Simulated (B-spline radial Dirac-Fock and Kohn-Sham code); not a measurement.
Core and valence levels of Fm²³⁺

System: fermium as Fm²³⁺ in the configuration [Xe] 4f14 5d9; nuclear rms radius 5.8852 fm (A = 257).

The run's input, task.json:

```json
{"items": [{
  "Z": 100,
  "q": 23,
  "cfg": [[1, 0, 2], [2, 0, 2], [2, 1, 6], [3, 0, 2], [3, 1, 6], [3, 2, 10], [4, 0, 2], [4, 1, 6], [4, 2, 10], [4, 3, 14], [5, 0, 2], [5, 1, 6], [5, 2, 9]],
  "A": 257,
  "rrms": 5.8852,
  "do": ["binding"]
}]}
```

Command: `python xray_run.py task.json out`

Model: Dirac-Fock ΔSCF + Breit + QED. Program: a radial atomic solver. Electron correlation is not included. Energies are counted from the vacuum level. Subshells whose hole state is unreliable or did not converge are left out.

All terms are in eV, carry their sign (relaxation lowers the binding energy) and add up to the binding energy; ⟨r⟩ is the mean radius of the orbital in the initial state.

```
subshell  −ε (Koopmans)  relaxation    Breit  self-energy  vacuum polarisation  binding energy  ⟨r⟩ (bohr)
      1s       143591.7     -102.01  -645.29      -483.82               137.64        142498.2       0.012
      2s        28365.0      -56.51   -84.08       -84.08                23.44         28163.7       0.049
   2p1/2        27429.9      -63.06  -139.36       -11.25                 3.77         27220.0       0.040
   2p3/2        21578.5      -55.03   -69.08        -7.86                -0.65         21445.8       0.051
      3s         7853.4      -28.06   -17.41       -19.78                 5.58          7793.7       0.129
   3p1/2         7425.3      -29.88   -29.07        -3.20                 1.00          7364.2       0.121
   3p3/2         6034.8      -25.61   -13.54        -2.18                -0.20          5993.2       0.141
   3d3/2         5374.5      -29.55   -12.50         1.14                -0.23          5333.4       0.121
      4s         2543.1       -9.44    -4.37        -5.47                 1.56          2525.4       0.278
   4p1/2         2343.8       -9.70    -7.33        -0.79                 0.27          2326.2       0.275
   4p3/2         1959.5       -7.75    -2.99        -0.53                -0.07          1948.2       0.312
   4d3/2         1646.2       -8.16    -2.42         0.34                -0.07          1635.9       0.306
   4f5/2         1164.7       -8.77    -0.39         0.32                -0.05          1155.8       0.299
   4f7/2         1145.7       -8.47     0.08         0.25                -0.05          1137.5       0.304
      5s          997.2       -1.67    -1.24        -1.56                 0.44               ?       0.557
   5p1/2          910.0       -1.63    -1.97        -0.21                 0.07           906.2       0.570
   5p3/2          802.4       -1.20    -0.77        -0.14                -0.02           800.3       0.633
      5d          657.3       -1.03    -0.39         0.07                -0.02           655.9       0.687
```

Question: Which binding energy belongs in the row of 5s?

Answer: 993.2 eV, the sum of the terms in that row (to rounding).

For the deepest level, K (1s), the Breit terms make up -0.453 % of the binding energy, QED -0.243 % and orbital relaxation -0.072 %.

Spin-orbit splittings: 2p 5774.2 eV, 3p 1371.0 eV, 4p 378.0 eV, 4f 18.25 eV, 5p 105.9 eV.

Going to the tabulated ground configuration of the next ion removes an electron from O4,5 (5d), computed at 655.9 eV. NIST lists 647 ± 4 eV as the ionisation energy of this species (theoretical), -8.93 eV from the computed value. Where a p, d or f shell is open in either ion the computed value averages over both j values and all terms, while the table refers to the lowest levels; that difference holds spin-orbit splitting (largest in heavy or highly charged ions), term energies where several electrons share open shells, and correlation, and it can reach 10 % or more.
